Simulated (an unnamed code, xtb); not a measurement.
## C2H6AlFSi: where a starting geometry ends

The starting geometry of this gas-phase singlet was built from a drawn formula by distance geometry and a force field; its bonds are those of `C/[SiH]=[C](/F)[AlH2]`.

```yaml
atoms:
  - { symbol: C, position_ang: [-1.7168, -0.0042, -1.1965] }
  - { symbol: C, position_ang: [0.4557, 1.7896, 0.1016] }
  - { symbol: Al, position_ang: [0.8811, 0.3561, 1.3508] }
  - { symbol: F, position_ang: [1.1193, 2.9642, 0.1774] }
  - { symbol: Si, position_ang: [-0.7690, 1.6311, -1.0733] }
  - { symbol: H, position_ang: [-2.2743, -0.1926, -0.2130] }
  - { symbol: H, position_ang: [-1.0306, -0.8625, -1.3991] }
  - { symbol: H, position_ang: [-2.4414, 0.1042, -2.0205] }
  - { symbol: H, position_ang: [-1.0510, 2.7305, -1.9665] }
  - { symbol: H, position_ang: [0.0960, -0.9938, 1.3037] }
  - { symbol: H, position_ang: [1.9970, 0.5288, 2.4525] }
```

**Question.** Predict what becomes of its bonds when it is optimised with r2SCAN-D4/def2-SVP.

**Answer.** It keeps its bonds, and is `C/[SiH]=[C](/F)[AlH2]`.

The energy falls by 0.21 eV over 21 steps:

```json
{"step": "1", "E − E(last) (eV)": "0.211"}
{"step": "3", "E − E(last) (eV)": "0.048"}
{"step": "5", "E − E(last) (eV)": "0.047"}
{"step": "8", "E − E(last) (eV)": "0.044"}
{"step": "10", "E − E(last) (eV)": "0.044"}
{"step": "12", "E − E(last) (eV)": "0.024"}
{"step": "14", "E − E(last) (eV)": "0.016"}
{"step": "17", "E − E(last) (eV)": "0.002"}
{"step": "19", "E − E(last) (eV)": "0.000"}
{"step": "21", "E − E(last) (eV)": "0.000"}
```

Final geometry (Å):

```tsv
atom	x (Å)	y (Å)	z (Å)
C	-1.8136	0.0368	-1.2048
C	0.4665	1.7610	0.1788
Al	1.0852	0.3132	1.3100
F	1.1066	2.9722	0.2843
Si	-0.8589	1.6208	-0.9622
H	-2.8826	0.1905	-0.9847
H	-1.4320	-0.7586	-0.5481
H	-1.7378	-0.3052	-2.2499
H	-1.2900	2.7727	-1.8043
H	0.3297	-1.0820	1.1805
H	2.2927	0.5298	2.3176
```

From the same start GFN2-xTB ends elsewhere, differing in C2–F4 (1.67 against 1.37 Å here), Al3–F4 (1.80 against 2.85 Å here).

No frequencies were run, so the end isn't proven a minimum. Run with the unnamed code, 57 s on 2 threads of Arm Neoverse V2, with other jobs on the host.
